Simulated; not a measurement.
Results of a calculation; reference values are marked as such.
All-electron atom: Br4+ in [Ar] 3d10 4s2 4f1 (not the ground configuration). Code: a radial shooting solver on a logarithmic mesh with Libxc functionals. Model: Dirac Kohn-Sham, RPBE, spin-unpolarised, spherical densities, point nucleus; open shells are shared between the two j in proportion to 2j + 1.

Unscreened Slater integrals over Kohn-Sham orbitals (hartree). Large and small components are both included.

integral,value
"F0(4f7/2,4f7/2)",0.27606
"F2(4f7/2,4f7/2)",0.14739
"F4(4f7/2,4f7/2)",0.096609
"F6(4f7/2,4f7/2)",0.070849
"F0(4f7/2,4f5/2)",0.27608
"F2(4f7/2,4f5/2)",0.14740
"F4(4f7/2,4f5/2)",0.096612
"G2(4f7/2,4f5/2)",0.14738
"G4(4f7/2,4f5/2)",0.096603
"G6(4f7/2,4f5/2)",0.070844
"F0(4f7/2,4s1/2)",0.34364
"G3(4f7/2,4s1/2)",0.060267
"F0(4f7/2,3d5/2)",0.35375
"F2(4f7/2,3d5/2)",0.030072
"F4(4f7/2,3d5/2)",0.0084062
"G1(4f7/2,3d5/2)",0.0088670
"G3(4f7/2,3d5/2)",0.0050234
"G5(4f7/2,3d5/2)",0.0034251
"F0(4f5/2,4f5/2)",0.27610
"F2(4f5/2,4f5/2)",0.14740
"F4(4f5/2,4f5/2)",0.096614
"F0(4f5/2,4s1/2)",0.34369
"G3(4f5/2,4s1/2)",0.060294
"F0(4f5/2,3d5/2)",0.35382
"F2(4f5/2,3d5/2)",0.030094
"F4(4f5/2,3d5/2)",0.0084164
"G1(4f5/2,3d5/2)",0.0088723
"G3(4f5/2,3d5/2)",0.0050263
"G5(4f5/2,3d5/2)",0.0034270
"F0(4s1/2,4s1/2)",0.60771
"F0(4s1/2,3d5/2)",0.76709
"G2(4s1/2,3d5/2)",0.072540
"F0(3d5/2,3d5/2)",1.5685
"F2(3d5/2,3d5/2)",0.75233
"F4(3d5/2,3d5/2)",0.47356

Time and hardware: the calculation behind this took 0.1 s of wall time on one thread of Arm Neoverse V2. The host was shared, so the time is rough.
